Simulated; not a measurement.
Values are calculated unless marked as measured or tabulated.
Coulomb parameter of the 6d shell of the hassium ion Hs2+ in the model configuration [Rn] 5f14 6d3 7s1 7p2, as a second difference U = [E(n + 0.5) + E(n - 0.5) - 2 E(n)] / (0.5)^2 with all orbitals relaxed. "Bare": the charge of the atom changes with n. "Screened": the 7p shell takes up the change at fixed total charge, which measures U(6d,6d) + U(7p,7p) - 2 U(6d,7p). Level of theory: scalar-relativistic Kohn-Sham, r2SCAN, spin-unpolarised, spherical densities, finite nucleus; meta-GGA in the generalised Kohn-Sham scheme; Fermi nuclear charge, rms radius 5.97 fm (estimated from 0.836 A^(1/3) + 0.57 fm) (a radial shooting solver on a logarithmic mesh with Libxc functionals).

case                       configuration  E - E(n) (eV)
start              [Rn] 5f14 6d3 7s1 7p2          0.000
bare +0.5        [Rn] 5f14 6d3.5 7s1 7p2        -13.167
bare -0.5        [Rn] 5f14 6d2.5 7s1 7p2         15.841
screened +0.5  [Rn] 5f14 6d3.5 7s1 7p1.5         -5.956
screened -0.5  [Rn] 5f14 6d2.5 7s1 7p2.5          6.298

U(bare) = 10.699 eV, U(screened by 7p) = 1.368 eV, against the Slater integral F0(6d,6d) = 13.726 eV with frozen orbitals.

Timing: 5 timed runs behind this took 0.38 to 0.39 s of wall time each (median 0.39 s), on one thread (processor not recorded).
